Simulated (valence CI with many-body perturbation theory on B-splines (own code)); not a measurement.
The numbers below are computed, except where a source is named.
## Ts⁷⁸⁺: magnetic and hyperfine properties of the levels

Method: relativistic CI+MBPT: three valence electrons over a frozen Dirac-Fock core [Kr], radial functions for each j: 9 s, 9 p, 10 d, 8 f, 5 g, 3 h, 1 i, with the one-electron correlation potential Σ1, the two-electron term Σ2, the three-electron term Σ3, Breit, model QED; selected CI, second order for the rest (own B-spline code, finite nucleus).

The last digits are not significant, and no measured levels were compared; by estimate large intervals hold to a few tenths of a per cent, small ones and those within an open d or f shell to about a per cent. Only levels of the ground parity were solved; by the run's estimate the other parity begins above the list, which can be wrong where configurations are misplaced. The start configuration was taken from a lighter ion of the sequence.

A/g_I is the dipole constant over the nuclear g factor μ/I (μ in nuclear magnetons, uniformly magnetised nucleus), B/Q the quadrupole constant per barn. Both hold the static response of the core; the bare values leave it out. Large factors of s and p1/2 electrons are usually good to 5 to 10 %; those of open d and f shells near neutrality can be off by tens of per cent, and small factors of p3/2, d and f electrons come from cancelling terms and can be off by a factor of two or in sign, in half-filled shells by more. B is blank for J = 1/2, where it vanishes, and for nearly pure S terms. Energies count from the lowest level.

Levels are named by their leading jj configuration (3d3/2^4 stands for four electrons in 3d with j = 3/2), which in mixed levels can hold well under half, so a name can repeat and another be missing. Letters in brackets count levels of one name in rising energy.

```tsv
Level	E (cm⁻¹)	g	A/g_I (MHz)	A/g_I bare	B/Q (MHz/b)	B/Q bare
(4d3/2^3) J=3/2	0	0.766	187000	187000	-162000	-157000
(4d3/2^2 4d5/2) J=5/2 [a]	1552500	1.058	98900	102000	-92600	-90400
(4d3/2^2 4d5/2) J=3/2	1583800	1.139	76600	81000	-14600	-13900
(4d3/2^2 4d5/2) J=9/2	1611800	1.012	116000	119000	147000	139000
(4d3/2^2 4d5/2) J=7/2	1617900	1.021	112000	115000	65000	61500
(4d3/2^2 4d5/2) J=1/2	1618100	1.746	-108000	-98300		
(4d3/2^2 4d5/2) J=5/2 [b]	1767300	1.182	64200	69100	253000	243000
```

Timing: the calculation behind this took 46 s of wall time on one thread of Arm Neoverse V1. The host was shared, so the time is rough.
